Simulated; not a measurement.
Consider the ligand exchange at the Si–N bond: `OBN[SiH2]O` + `C[SiH](N)O` → `C[SiH](O)N[SiH2]O` + `NBO`.

Program: an electronic-structure code. Geometries: PBE0-D4/def2-TZVP. ΔE: electronic, gas phase. CBS: MP2 limit from def2 TZ/QZ plus the TZ coupled-cluster correction, frozen cores. This one scheme is used for every species. Functionals use def2-TZVPP. B3LYP here is the variant with VWN-RPA as its local correlation; programs differ in this. One conformer a species, not always the lowest.

```tsv
level	ΔE (kJ/mol)	difference from CCSD(T)/CBS
PBE-D4	-26.2	-2.2
r2SCAN-D4	-26.6	-2.6
B3LYP-D4	-27.0	-3.0
ωB97X-V	-26.5	-2.5
ωB97M-V	-27.1	-3.1
B2PLYP	-24.2	-0.2
PBE	-23.5	0.5
PBE0	-23.9	0.1
B3LYP	-22.7	1.3
HF/def2-TZVPP	-22.0	2.0
SCS-MP2/def2-TZVPP	-25.5	-1.5
CCSD/def2-TZVPP	-25.0	-1.0
CCSD(T)/def2-TZVPP	-25.5	-1.5
HF/def2-QZVPP	-21.5	2.5
MP2/def2-QZVPP	-25.2	-1.2
CCSD/CBS(def2)	-23.5	0.5
CCSD(T)/CBS	-24.0	0
```

Largest T1 diagnostic among the species: 0.012.

In def2-TZVPP, CCSD(T) changes the Hartree–Fock value by −3.5 kJ/mol (the triples alone add −0.5 kJ/mol) and MP2 changes it by −4.3 kJ/mol. The D4 term adds −4.2 kJ/mol with B3LYP and −2.6 kJ/mol with PBE0; it sums over pairs of atoms, weighted by their polarisabilities, and B3LYP, whose exchange is more repulsive, gets the larger term.

CCSD(T)/CBS has its own doubt, a few kJ/mol and more with outer-core shells, so smaller differences from it don't rank the levels.

Wall times of runs on species here (7 to 15 atoms): PBE-D4/def2-TZVPP single point (4 runs), 1.5 to 5.5 s each on 2 to 4 threads, plus one NVIDIA H100 GPU for one of the runs; PBE0-D4/def2-TZVP vibrational analysis (3 runs), 62 s to 2.5 min each on 2 to 4 threads. They ran on AMD EPYC 7R13 or virtual AMD Turin (where recorded). Some hosts and some GPUs were shared, so the times are rough. The program was a development build.
